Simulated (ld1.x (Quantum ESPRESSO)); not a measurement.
**Es (Z = 99): PAW pseudisation with BLYP, fully relativistic reference atom.**

Es (Z = 99), PAW, made with ld1.x (Quantum ESPRESSO) 7.5 (BLYP, fully relativistic). Core [Xe] 4f14 5d10, reference 5f11 6s2 6p6 6d0 7s2 7p0. Waves: 6s (bound): rcut 1.75, rcutus 1.90 bohr; 7s (bound): rcut 1.75, rcutus 1.90 bohr; 6p (bound): rcut 3.04, rcutus 3.22 bohr; 7p (bound, empty): rcut 3.04, rcutus 3.22 bohr; 6d (bound, empty): rcut 2.75, rcutus 3.55 bohr; 6d channel at 0.25 Ry: rcut 2.75, rcutus 3.55 bohr; 5f (bound): rcut 0.85, rcutus 1.00 bohr; 5f channel at 0.05 Ry: rcut 0.85, rcutus 1.00 bohr. Local part: all-electron potential smoothed inside 1.70 bohr (lloc = -1). Core correction: Bessel-smoothed model core inside 0.90 bohr. Augmentation charge: BESSEL, radius 0.80 bohr.

Open shells are filled in proportion to 2j + 1 (rel_dist='average').

Poles of the logarithmic derivatives, all-electron (AE) and pseudo (PS). s: poles at 0.5, 4.6 (AE) and 0.5, 3.5 (PS) Ry. p1/2: poles at -2.6, 1.2 (AE) and -2.6, 1.1, 3.4 (PS) Ry. p3/2: poles at -1.5, 1.7 (AE) and -1.5, -1.0, 1.0 (PS) Ry. d3/2: poles at 0.3, 3.3 (AE) and 0.3, 3.3 (PS) Ry. d5/2: poles at 0.4, 3.4 (AE) and 0.4, 3.2 (PS) Ry. f5/2: poles at -0.4, 2.2 (AE) and -0.4, 2.2 (PS) Ry. f7/2: poles at -0.2, 2.3 (AE) and -0.2, 2.3 (PS) Ry. Test radius 3.85 bohr.

* Configuration tests: test run stopped at test 3 of 7 (negative rho)

The ghost test of this file was not conclusive.

The calculation behind this took 4.1 s of wall time on one thread (processor not recorded).
